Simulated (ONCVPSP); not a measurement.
# How hard is this actinium (Ac) ONCV potential?

actinium, optimised norm-conserving Vanderbilt (ONCV), made with ONCVPSP 4.0.1 (PBEsol, scalar-relativistic). Core [Xe] 4f14 5d10, reference 6s2 6p6 6d1 7s2. Waves: 6s+7s: rc 2.95 bohr, ncon 3, nbas 6, qcut 4.9 1/bohr, 2 projectors; 6p: rc 2.95 bohr, ncon 4, nbas 9, qcut 4.7 1/bohr, 3 projectors, debl 3.9 Ha; 6d: rc 4.00 bohr, ncon 5, nbas 9, qcut 4.2 1/bohr, 2 projectors, debl 2.5 Ha; f scattering state at 0.21 Ha: rc 3.90 bohr, ncon 4, nbas 9, qcut 2.9 1/bohr, 2 projectors, debl 1.4 Ha. Local part: polynomial inside 2.80 bohr (lpopt 5, dvloc0 0 Ha). Core correction: none.

In the f channel the program set the typed energies aside and used 0.000, 1.400 Ha.

Question: For each optimised wave give the share of its norm inside rc, the residual kinetic energy above qcut (Ha) and the cutoffs (Ha) for errors of 10, 1, 0.1 and 0.01 mHa per electron.

Answer:

| wave | norm inside rc | residual KE | 10 mHa | 1 mHa | 0.1 mHa | 0.01 mHa |
| --- | --- | --- | --- | --- | --- | --- |
| 6s | 0.986 | 7.8e-08 | 3.9 | 6.5 | 8.2 | 9.4 |
| 7s | 0.150 | 6.6e-08 | 2.0 | 6.3 | 8.2 | 9.7 |
| 6p | 0.918 | 3.5e-07 | 2.9 | 4.3 | 7.7 | 9.1 |
| p projector 2 | 0.130 | 5.7e-05 | 6.4 | 8.3 | 10.0 | 36.4 |
| p projector 3 | 0.111 | 2.3e-02 | 12.2 | 35.3 | 50.9 | 61.9 |
| 6d | 0.686 | 8.7e-09 | 2.7 | 3.9 | 4.9 | 5.8 |
| d projector 2 | 0.201 | 3.2e-06 | 4.4 | 6.3 | 7.3 | 8.7 |
| f projector 1 | 0.892 | 2.2e-02 | 6.4 | 21.6 | 43.6 | not reached |
| f projector 2 | 0.265 | 4.3e-01 | 24.9 | 29.8 | 38.3 | 57.4 |

The occupied waves need 6.5 Ha and 8.2 Ha for 1 and 0.1 mHa. The cutoffs count occupied waves only; projector 3 of the p channel, the hardest unoccupied one, needs 35 Ha at the loose tolerance. 1 of 4 tests not solved or not reliable.

The ONCVPSP run behind this took 8.6 s on one thread (processor not recorded).
